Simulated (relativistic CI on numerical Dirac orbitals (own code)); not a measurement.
# No³³⁺: q coefficients and field-shift factors

Method of calculation: Dirac-Coulomb-Breit CI, separate exchange-only KLI orbitals for each configuration, derivatives by finite differences, unscaled Slater integrals, QED left out (own radial code, finite nucleus).

CI space (outside the closed core [Kr] 4d10 4f14): 5s2 5p6 5d, 5s2 5p6 5f, 5s2 5p5 5d2, 5s2 5p6 6s, 5s 5p6 5d2, 5s2 5p5 5d 5f, 5s2 5p6 6p. Double excitations out of closed p, d and f shells are left out; levels of such configurations are missing from the list, as are those of other unlisted configurations, and high levels can miss mixing partners.

With x = (α/α₀)² − 1 an excitation energy changes as ω = ω₀ + qx; K = 2q/ω₀ is the relative enhancement. Terms are leading LS components, so labels can repeat. The field-shift factor is F = δν/δ⟨r²⟩ for the transition from the lowest level.

Lowest level 5s2 5p6 5d 2D_3/2.

```
               Level  ω₀ (cm⁻¹)  q (cm⁻¹)      K  F (GHz/fm²)
   5s2 5p6 5d 2D_5/2     184661    187900   2.04         35.1
 5s2 5p5 5d2 4D°_3/2    1053148     62030  0.118         94.7
 5s2 5p5 5d2 4D°_1/2    1058567     73560  0.139         96.2
 5s2 5p5 5d2 4F°_5/2    1075871     65580  0.122         96.1
 5s2 5p5 5d2 2G°_7/2    1086267     60810  0.112         95.3
 5s2 5p5 5d2 2P°_3/2    1131659     69880  0.124         98.1
 5s2 5p5 5d2 4D°_5/2    1220730    247000  0.405          129
 5s2 5p5 5d2 4G°_9/2    1241949    247700  0.399          130
 5s2 5p5 5d2 4F°_7/2    1244473    251500  0.404          131
 5s2 5p5 5d2 4D°_3/2    1255878    252800  0.403          129
 5s2 5p5 5d2 4P°_5/2    1258791    251500    0.4          131
5s2 5p5 5d2 2H°_11/2    1268566    249900  0.394          132
 5s2 5p5 5d2 2G°_7/2    1271805    247800   0.39          131
```

At this charge energies of transitions that change n are usually good to better than 1 %, and those within a shell (Δn = 0) to a few per cent.
